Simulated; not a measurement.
input.yaml

```yaml
crystal:
  periodic: [false, false, false]
  atoms:
    - { symbol: C, position_ang: [-0.166, 1.4795, -1.1893] }
    - { symbol: Al, position_ang: [0.5066, -0.1541, -0.4081] }
    - { symbol: O, position_ang: [1.4421, -1.0186, 0.8841] }
    - { symbol: Si, position_ang: [-0.0166, -1.6474, 1.249] }
    - { symbol: H, position_ang: [0.3421, 1.7557, -2.1495] }
    - { symbol: H, position_ang: [-0.0977, 2.3721, -0.4779] }
    - { symbol: H, position_ang: [-1.2631, 1.3883, -1.4316] }
    - { symbol: H, position_ang: [-0.1253, -3.0678, 0.8979] }
    - { symbol: H, position_ang: [-0.5336, -1.1539, 2.6083] }
basis:
  gaussian: { orbitals: def2-SVP }
hamiltonian:
  xc: b3lyp
  dispersion: d4
relax:
  f_tol: 0.015
  max_steps: 40
```

Run as:

```bash
$ dft run input.yaml --threads 1 --pin off --max-ram 2048MiB --backend cpu --events-out ev --progress --plain --runs-dir out
```

Hardware: 1 thread of Intel(R) Xeon(R) Processor @ 2.50GHz (Skylake/Cascade Lake) (shared host).

Problem. Roughly how long does this run take, and how much memory?

Solution. 85 s, with a peak of 0.18 GiB, for 9 ionic steps.
